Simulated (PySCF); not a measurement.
Unknowns

Single conformer, no relativistic terms, no solvent, averaged over atoms made equivalent by symmetry, fast rotation or ring inversion. σ from GIAO-PBE0/pcSseg-1; coordinates at the GFN2-xTB level; PySCF 2.14.

Shifts are taken against calculated references (same method and geometry level): 1H (31.72 ppm) and 13C (186.93 ppm) against TMS. Splittings of carbon signals by F and P are missing where no couplings were computed. Where no couplings were computed, multiplicities follow the n + 1 count of equivalent neighbours, and m marks all less simple cases (inequivalent or close neighbours, rings, F or P nearby). Shifts are as computed. Against solution values, carbons near 30 ppm lie about +3 ppm off and those near 130 ppm about +5 ppm. Of 1211 compounds with measured shifts, 218 miss one by over three times the rms of a fit or turn the order of signals round; such compounds aren't used in these exercises.

**Question.** C4H7F3O2Si. 1H NMR (400 MHz, computed): δ 6.58 (m, 1H), 5.15 (s, 2H), 4.43 (m, 2H), 4.38 (m, 1H), 4.20 (m, 1H). 13C{1H} NMR (computed): δ 155.2, 133.1, 95.6, 66.0. Identify the compound.

**Answer.** SMILES C=CO[SiH2]OCC(F)(F)F. Rings plus π bonds: 1 (no ring in the answer). 4 carbon signals for 4 carbons: no two carbons are equivalent. Carbon types of the structure: 1 × C, 1 × CH, 2 × CH2, leaving 2 H on heteroatoms. δC 155.2: alkene carbon bearing oxygen; an sp2 carbon further deshielded by the attached heteroatom. δC 133.1: CF3 carbon; 3 electronegative neighbours deshield it. δC 95.6: β carbon of an enol-ether or enamine type C=C; the O or N lone pair pushes π density onto this β carbon and shields it. δC 66.0: sp3 CH2 bonded to O; pulled downfield by the heteroatom.

The shifts were computed for this structure.

**Question.** CH8NPSi3. 1H NMR (500 MHz, computed): δ 4.70 (m, 2H), 4.26 (m, 6H). 13C{1H} NMR (computed): δ 120.8. Identify the compound.

**Answer.** SMILES P([SiH2]C#N)([SiH3])[SiH3]. Carbon types of the structure: 1 × C, leaving 8 H on heteroatoms. δC 120.8: nitrile carbon; typical of a nitrile. δH 4.70: hydrogen on a silicon bonded to C, P. δH 4.26: hydrogen on a silicon bonded to P.

The data come from this structure; uniqueness wasn't tested.

Cost: of two timed runs behind this (PBE0/pcSseg-1 NMR shielding; inputs of 14 to 17 atoms), the shorter took 15 s of wall time and the longer 40 s, on one thread of AMD EPYC 9R14 (where recorded). Some hosts were shared with other jobs, which can slow a run.
